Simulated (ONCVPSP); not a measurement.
# Tc (Z = 43): ONCV pseudisation with PBE, scalar-relativistic reference atom.

| Item | Value |
| --- | --- |
| Element | technetium (Tc) |
| Generator | ONCVPSP 4.0.1 |
| Type | optimised norm-conserving Vanderbilt (ONCV) |
| Functional | PBE |
| Relativity | scalar-relativistic |
| Frozen core | [Ar] 3d10 |
| Valence charge | 15 |
| Reference configuration | 4s2 4p6 4d5 5s1 (charge +1) |
| Partial waves | 4s+5s: rc 1.45 bohr, ncon 3, nbas 7, qcut 7.5 1/bohr, 3 projectors, debl 1.6 Ha; 4p: rc 0.55 bohr, ncon 3, nbas 8, qcut 14 1/bohr, 2 projectors, debl 0.9 Ha; 4d: rc 2.00 bohr, ncon 4, nbas 7, qcut 9.4 1/bohr, 1 projector |
| Local potential | polynomial inside 0.50 bohr (lpopt 5, dvloc0 6 Ha) |
| Core correction | Teter function, fcfact 3.5, rcfact 1.65 |

All-electron outer shells of the reference configuration (PBE, scalar-relativistic, ld1.x):

```json
{"shell": "3d", "level (eV)": "-257.41", "outermost node (bohr)": "–", "outermost maximum (bohr)": "0.31"}
{"shell": "4s", "level (eV)": "-80.94", "outermost node (bohr)": "0.50", "outermost maximum (bohr)": "0.95"}
{"shell": "4p", "level (eV)": "-52.92", "outermost node (bohr)": "0.51", "outermost maximum (bohr)": "1.03"}
{"shell": "4d", "level (eV)": "-14.10", "outermost node (bohr)": "0.50", "outermost maximum (bohr)": "1.27"}
{"shell": "5s", "level (eV)": "-11.39", "outermost node (bohr)": "1.27", "outermost maximum (bohr)": "2.62"}
```

Problem. Does the generator finish with these settings?

Solution. No. ONCVPSP 4.0.1 stopped with "ERROR pspot: first pseudo wave function has node, program will stop": the optimised pseudo-wave of the first projector has a node, so the radial equation cannot be inverted for a potential. It happened in the p channel.

Timing: the ONCVPSP run behind this lasted 0.81 s of wall time on one thread (processor not recorded).
